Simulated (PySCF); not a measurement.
## 19F chemical shifts

[PySCF 2.14: geometry: GFN2-xTB; GIAO PBE0/pcSseg-1 shieldings; relativity neglected; no solvent model; single conformer; equivalent nuclei averaged]

Shieldings were converted by a linear fit to measured shifts: 19F: δ = 146.13 − 0.903σ +14.6 on sp3 carbon (rms 6.0 ppm, 223 shifts, 7.0 ppm with the 5 outliers that the fit left out vs CFCl3, solution or neat liquid). A few per cent of atoms miss by over 2 rms, more outside the fitted compound classes.

Task: Give the 19F shifts of `C[C@@]1(C(=O)F)CC[C@@H]([SiH3])C1`, `N#CCc1cccc(F)c1`.

Result: 
| compound | environment | δ (ppm) |
| --- | --- | --- |
| C[C@@]1(C(=O)F)CC[C@@H]([SiH3])C1 | fluorine bonded to C | 19.1 |
| N#CCc1cccc(F)c1 | aryl fluorine | -109.5 |

Task: Match the shifts 25.6, -71.9, -139.3, -151.6, -177.1, -220.4 ppm to `Fc1ccc2cnnn2c1`, `CC(C)[C@@H]1C[C@]1([SiH3])C(=O)F`, `Fc1nnn2ccccc12`, `O[SiH2]/C(=C\C1CC1)CCF`, `[H]/N=C1\CC[C@H]1C(F)(F)F`, `F/C=C\O[SiH2]CC1CCC1`.

Result: 25.6: CC(C)[C@@H]1C[C@]1([SiH3])C(=O)F (fluorine bonded to C); -71.9: [H]/N=C1\CC[C@H]1C(F)(F)F (fluorine of a CF3 group); -139.3: Fc1ccc2cnnn2c1 (aryl fluorine); -151.6: Fc1nnn2ccccc12 (aryl fluorine); -177.1: F/C=C\O[SiH2]CC1CCC1 (vinylic fluorine); -220.4: O[SiH2]/C(=C\C1CC1)CCF (fluorine on an sp3 carbon).

Cost: 8 timed runs behind this (PBE0/pcSseg-1 NMR shielding; inputs of 14 to 23 atoms) needed 25 s to 1.7 min of wall time each (median 68 s), on one thread of Arm Neoverse N1 or Arm Neoverse V1 (where recorded). Some hosts were shared, so the times are rough.
